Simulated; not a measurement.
Reaction (formal loss of a carbene): `CS[CH2][GaH2]` → `[CH2]` (triplet) + `S[CH2][GaH2]`

Gas-phase electronic energies from the program, PBE0-D4/def2-TZVP geometries. CCSD(T)/CBS adds triple-zeta CCSD(T) − MP2 to the extrapolated MP2 energy (def2 sets, frozen cores). This one scheme is used for every species. DFT in def2-TZVPP. HSE06 is defined as in plane-wave codes. Triplets are unrestricted, without spin–orbit coupling. For Ga outer-core shells are correlated without core-valence functions, which leaves a few kJ/mol of doubt a bond. Scalar relativity is left out up to krypton. One conformer a species, not always the lowest. Close contacts that the SMILES don't draw, and that count in the energies: Ga···S 2.54 Å in `CS[CH2][GaH2]`; Ga···S 2.62 Å in `S[CH2][GaH2]`.

**Question.** Is it downhill or uphill in electronic energy at CCSD(T)/CBS, and by how much? (Estimate.)

**Answer.** Computed: Uphill: ΔE = +104.9 kcal/mol.

**Question.** What do these levels give: LDA (SPW92), HSE06-D4, BHLYP-D4, CAM-B3LYP-D4, ωB97M-V, PBE, r2SCANh, HF/def2-SVP, CCSD/def2-SVP, SCS-MP2/def2-TZVPP, CCSD(T)/def2-TZVPP, HF/def2-QZVPP? (Estimate.)

**Answer.** The program gave: LDA (SPW92) 122.3, HSE06-D4 104.3, BHLYP-D4 99.7, CAM-B3LYP-D4 103.4, ωB97M-V 104.9, PBE 104.7, r2SCANh 98.5, HF/def2-SVP 67.2, CCSD/def2-SVP 95.2, SCS-MP2/def2-TZVPP 104.9, CCSD(T)/def2-TZVPP 101.5, HF/def2-QZVPP 67.5 kcal/mol.

Largest T1 diagnostic among the species: 0.013.

From PBE to PBE0 (25 % exact exchange), in def2-TZVPP and without D4, ΔE moves by −2.1 kcal/mol. Leaving LDA and LC-ωPBE aside and taking each functional with its dispersion term where it has one, the values, not all of them listed here, spread over 8.5 kcal/mol, from r2SCAN0-D4 to ωB97X-V. LDA lies +17.6 kcal/mol from PBE without D4.

Wall times of runs on species here (3 to 11 atoms): LC-wPBE/def2-TZVPP single point (3 runs), 0.55 to 2.7 s each; r2SCAN0-D4/def2-TZVPP single point (3 runs), 0.81 to 5.5 s each; wB97X-V/def2-TZVPP single point (3 runs), 0.96 to 8 s each; PBE0-D4/def2-TZVP vibrational analysis (3 runs), 1.9 s to 2.1 min each. They ran on 2 to 4 threads of various AMD EPYC, Arm Neoverse and Intel Xeon processors. The hosts were shared, so the times are rough. The program was a development build.
